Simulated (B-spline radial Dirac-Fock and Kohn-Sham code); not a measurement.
# Elastic scattering of 146 keV electrons by the Ac atom

These are calculated numbers from a radial atomic solver; the model is relativistic (Dirac) partial waves in the static field of the Dirac-Fock atom with Furness-McCarthy exchange, without polarisation or absorption potentials.

```
θ (°)  dσ/dΩ (a₀²/sr)  Sherman function
    0            2190             0.000
  0.5             620             0.000
    1             171             0.000
    2            30.9             0.000
    4            4.06             0.000
    8           0.427             0.000
   12           0.107             0.002
   16          0.0383             0.005
   24         0.00910             0.017
   32         0.00332             0.030
   45         0.00109             0.024
   60        0.000471            -0.046
   75        0.000260            -0.168
   90        0.000164            -0.306
  105        0.000113            -0.427
  120        8.37e-05            -0.497
  135        6.63e-05            -0.491
  150        5.61e-05            -0.396
  165        5.07e-05            -0.222
  180        4.90e-05             0.000
```

The total elastic cross section is 0.909 a₀², the first transport cross section 0.00362 a₀² and the second, weighted with (3/2) sin²θ, 0.00804 a₀². The mean deflection is ⟨1 − cos θ⟩ = 0.00399, and 0.063 % of the collisions scatter beyond 90°.
